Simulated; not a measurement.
Consider the cleavage of the Ga–Ge bond: `[BH2][GeH]([F])[GaH2]` + `NB1CS1` → `[GaH2][NH]B1CS1` + `[BH2][GeH2][F]`.

Gas-phase electronic energies from the program, PBE0-D4/def2-TZVP geometries. CBS: MP2 limit from def2 TZ/QZ plus the TZ coupled-cluster correction, frozen cores. DFT in def2-TZVPP. B3LYP here is the variant with VWN-RPA as its local correlation; programs differ in this. HSE06 is defined as in plane-wave codes. For Ga, Ge outer-core shells are correlated without core-valence functions, which leaves a few kJ/mol of doubt a bond. Scalar relativity is left out up to krypton. Each species was taken in one conformer, which may not be the lowest.

```tsv
level	ΔE (kJ/mol)	difference from CCSD(T)/CBS
PBE-D4	2.8	20.3
revPBE-D4	-1.5	16.0
BLYP-D4	-5.2	12.3
r2SCAN-D4	-7.9	9.6
B97M-V	-15.5	2.0
PBE0-D4	-2.6	14.9
B3LYP-D4	-8.1	9.4
r2SCANh-D4	-8.4	9.1
r2SCAN0-D4	-9.2	8.3
HSE06-D4	-2.2	15.3
BHLYP-D4	-13.5	4.0
CAM-B3LYP-D4	-15.1	2.4
ωB97X-V	-15.8	1.7
ωB97M-V	-11.8	5.7
B2PLYP	-14.8	2.7
PBE-QIDH	-14.5	3.0
PBE	4.7	22.2
revPBE	5.1	22.6
BLYP	-1.0	16.5
r2SCAN	-7.3	10.2
PBE0	-1.0	16.5
B3LYP	-5.3	12.2
r2SCANh	-7.8	9.7
r2SCAN0	-8.5	9.0
HSE06	-0.8	16.7
BHLYP	-12.7	4.8
LC-ωPBE	-12.2	5.3
RPA@PBE/def2-TZVPP	-24.0	-6.5
HF/def2-SVP	-28.3	-10.8
MP2/def2-SVP	-33.7	-16.2
CCSD/def2-SVP	-27.5	-10.0
CCSD(T)/def2-SVP	-28.4	-10.9
HF/def2-TZVPP	-25.0	-7.5
MP2/def2-TZVPP	-26.1	-8.6
CCSD/def2-TZVPP	-20.7	-3.2
HF/def2-QZVPP	-26.0	-8.5
MP2/def2-QZVPP	-24.3	-6.8
HF/CBS(def2)	-26.1	-8.6
MP2/CBS(def2)	-22.4	-4.9
CCSD/CBS(def2)	-17.0	0.5
CCSD(T)/CBS	-17.5	0
```

Largest T1 diagnostic among the species: 0.014.

Leaving LDA and LC-ωPBE aside and taking each functional with its dispersion term where it has one, the values spread over 18.7 kJ/mol, from ωB97X-V to PBE-D4. LDA lies −3.7 kJ/mol from PBE without D4. At CCSD(T), def2-SVP lies −10.9 kJ/mol from the extrapolated value and def2-TZVPP −3.8 kJ/mol.

CCSD(T)/CBS has its own doubt, a few kJ/mol and more with outer-core shells, so smaller differences from it don't rank the levels.

Wall-clock times of runs on species here (7 to 10 atoms): revPBE-D4/def2-TZVPP single point (4 runs), 0.7 to 3.3 s each on 2 to 4 threads; CCSD(T)/def2-SVP single point (4 runs), 2.3 to 11 s each on 2 to 4 threads; wB97X-V/def2-TZVPP single point (4 runs), 2.6 to 13 s each on 2 to 4 threads; PBE0-D4/def2-TZVP vibrational analysis (4 runs), 43 s to 2.6 min each on 2 to 4 threads, plus one NVIDIA H100 GPU for one of the runs. They ran on various AMD EPYC and Arm Neoverse processors. The hosts and some GPUs were shared, so the times are rough. The program was a development build.
